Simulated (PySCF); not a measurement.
Ga(H)2(NMe2) (C2H8GaN), SMILES C[N](C)[GaH2].

The structure is a stationary point at ωB97X-D3(BJ)/def2-SVP. The structure was generated by enumeration; whether it is a known compound was not checked.

Two levels are set side by side: TDDFT-PBE/def2-SVPD (PySCF) and TDDFT-ωB97X/def2-SVPD (PySCF). Vertical, same geometry. The lowest singlet is HOMO→LUMO 98 % with PBE and HOMO→LUMO 97 % with the other functional; states are paired by order. Differences are taken from unrounded values.

```json
[
 {"quantity": "lowest singlet excitation (eV)", "TDDFT-ωB97X": "5.23"},
 {"quantity": "lowest triplet excitation (TDA) (eV)", "TDDFT-ωB97X": "4.26"},
 {"quantity": "first bright state (f over 0.05) (eV)", "TDDFT-ωB97X": "5.23"},
 {"quantity": "its oscillator strength", "TDDFT-ωB97X": "0.16"}
]
```

What does TDDFT-PBE give, and how far is it from TDDFT-ωB97X? (An estimate is asked for; the answer gives what the named calculation found.)


| quantity | TDDFT-PBE | TDDFT-PBE minus TDDFT-ωB97X |
|---|---|---|
| lowest singlet excitation (eV) | 4.38 | -0.85 |
| lowest triplet excitation (TDA) (eV) | 3.23 | -1.03 |
| first bright state (f over 0.05) (eV) | 4.38 | -0.85 |
| its oscillator strength | 0.16 | 0.00 |

A lower first singlet is the usual sign of a functional without exact exchange. Differences between two approximate levels are no errors against the true value.

Rough cost on one machine, each run with all the roots and properties that it gave: TDDFT-ωB97X against TDDFT-PBE about 6 times.
